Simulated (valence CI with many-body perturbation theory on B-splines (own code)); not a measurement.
# Mc XCIV: one-electron terms

Computed by relativistic CI+MBPT: four valence electrons over a frozen Dirac-Fock core [Ar], radial functions for each j: 9 s, 9 p, 10 d, 8 f, 5 g, 3 h, 1 i, with the one-electron correlation potential Σ1, the two-electron term Σ2, the three-electron term Σ3, Breit, model QED; selected CI, second order for the rest (own B-spline code, finite nucleus).

The last digits are not significant, and no measured levels were compared; by estimate large intervals hold to a few tenths of a per cent, small ones and those within an open d or f shell to about a per cent. The list stops below the first excitations out of the core. Only levels of the ground parity were solved; by the run's estimate the other parity begins above the list, which can be wrong where configurations are misplaced. The start configuration was taken from a lighter ion of the sequence.

These are the spectroscopic orbitals of the CI (the correlating ones are not listed), shaped by the core and the other valence electrons. h is the expectation value of the core's Dirac-Fock operator, without the valence repulsion; Σ1 is computed up to l = 3 at one energy for each symmetry, that of its lowest orbital but kept below the first core excitation, so for empty shells it is not the orbital's own correlation shift; Breit and QED include the response of the core.

```csv
Orbital,h (hartree),Σ1 (cm⁻¹),Breit (cm⁻¹),QED (cm⁻¹),⟨r⟩ (bohr)
4s1/2,-381.85,-11314,108846,78414,0.1928
5s1/2,-232.1,-4127,50176,37732,0.3181
6s1/2,-155.73,-2034,26752,20813,0.4756
4p1/2,-375.63,-13534,172033,21258,0.1860
5p1/2,-229.05,-5029,81271,10273,0.3125
6p1/2,-154.02,-2520,42664,5681,0.4712
4p3/2,-326.69,-9700,64727,20440,0.2165
5p3/2,-205.17,-3906,32432,10391,0.3507
6p3/2,-140.63,-2017,22314,5928,0.5174
3d3/2,-581.62,-25883,166101,-5189,0.09463
4d3/2,-318.66,-13056,64284,-496,0.2004
5d3/2,-201.27,-5243,32149,-8.2,0.3371
3d5/2,-559.59,-16973,89144,4115,0.1004
4d5/2,-309.76,-10919,35651,2802,0.2075
5d5/2,-196.76,-4233,17899,1606,0.3459
4f5/2,-303.25,-30004,13975,-2510,0.1806
5f5/2,-193.74,-11446,6302,-1188,0.3206
4f7/2,-299.75,-18946,4241,-435,0.1840
5f7/2,-191.89,-7375,2241,-132,0.3247
5g7/2,-190.21,,1339,-456,0.2865
5g9/2,-189.24,,200,96.0,0.2888
```

Among the shells of the start configuration 3d4, Σ1 is largest in size for 3d3/2, where it is 0.020 % of h.

Lowest root of each symmetry, sizes in configuration state functions:

```
J  Parity  Roots  Reference  Variational  Second order  Change by selected CI (cm⁻¹)  Change by second order (cm⁻¹)
0    even      1         19         1743          9652                        -19895                             -3
```

Run time: the calculation behind this took 17 s of wall time on one thread of Arm Neoverse V2. The host was shared, so the time is rough.
